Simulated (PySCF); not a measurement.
Molfile (atoms numbered from 1):
```
C5H7ClO
     RDKit          3D

 14 14  0  0  0  0  0  0  0  0999 V2000
    3.1679   -0.9183   -0.0200 Cl  0  0  0  0  0  0  0  0  0  0  0  0
    1.5100   -0.4426   -0.0305 C   0  0  0  0  0  0  0  0  0  0  0  0
    1.1313    0.8159   -0.2105 C   0  0  0  0  0  0  0  0  0  0  0  0
   -0.3186    1.2043   -0.1488 C   0  0  0  0  0  0  0  0  0  0  0  0
   -1.1234    0.0707    0.4829 C   0  0  0  0  0  0  0  0  0  0  0  0
   -0.6665   -1.2536   -0.1206 C   0  0  0  0  0  0  0  0  0  0  0  0
    0.7010   -1.5090    0.1601 O   0  0  0  0  0  0  0  0  0  0  0  0
    1.8647    1.5840   -0.3797 H   0  0  0  0  0  0  0  0  0  0  0  0
   -0.4247    2.1190    0.4376 H   0  0  0  0  0  0  0  0  0  0  0  0
   -0.6878    1.4189   -1.1567 H   0  0  0  0  0  0  0  0  0  0  0  0
   -0.9422    0.0461    1.5587 H   0  0  0  0  0  0  0  0  0  0  0  0
   -2.1912    0.2027    0.3120 H   0  0  0  0  0  0  0  0  0  0  0  0
   -0.8121   -1.2371   -1.2086 H   0  0  0  0  0  0  0  0  0  0  0  0
   -1.2091   -2.1015    0.3018 H   0  0  0  0  0  0  0  0  0  0  0  0
  1  2  1  0
  2  3  2  0
  3  4  1  0
  4  5  1  0
  5  6  1  0
  6  7  1  0
  7  2  1  0
  3  8  1  0
  4  9  1  0
  4 10  1  0
  5 11  1  0
  5 12  1  0
  6 13  1  0
  6 14  1  0
M  END
```

Geometry: GFN2-xTB; GIAO shifts from PySCF, gas phase, non-relativistic, averaged over equivalent atoms.

At BP86/pcseg-1 (137 basis functions, 20 s wall time on 1 thread of an Intel Xeon Platinum 8488C, shared host):
```csv
atoms,δ (ppm)
C2,154.8
C3,97.7
C6,73.7
C4,29.1
C5,27.5
O7,140.0
H8,4.77
H13/H14,4.34
H9/H10,2.32
H11/H12,1.69
```

Scale: ¹³C (σ = 192.81 ppm) and ¹H (σ = 31.83 ppm) against TMS; ¹⁷O (σ = 337.48 ppm) against H2O (reference shieldings calculated alike).

Task: What do these become at PBE0/pcSseg-1?

Result: 
```csv
atoms,δ at PBE0/pcSseg-1,change
C2,156.7,+1.9
C3,101.4,+3.7
C6,70.8,-2.9
C4,26.1,-3.0
C5,24.9,-2.6
O7,133.6,-6.4
H8,4.93,+0.16
H13/H14,4.17,-0.17
H9/H10,2.22,-0.10
H11/H12,1.65,-0.04
```

δ = σ(ref) − σ, references computed at the same level: ¹³C (σ = 186.93 ppm), ¹H (σ = 31.72 ppm) against TMS; ¹⁷O (σ = 336.08 ppm) vs H2O.

The largest change is at O7 (ether oxygen). Cost: 161 basis functions, 22 s wall time on 1 thread of an Intel Xeon Platinum 8488C, shared host. The order of the carbon signals is the same at both levels.

Carbons that carry Cl, above all several Cl atoms, come out too deshielded, partly because spin–orbit coupling is missing. Experimental scales use liquid or dissolved standards, which lie at an offset from isolated H2O (liquid H2O: subtract about 36 ppm).
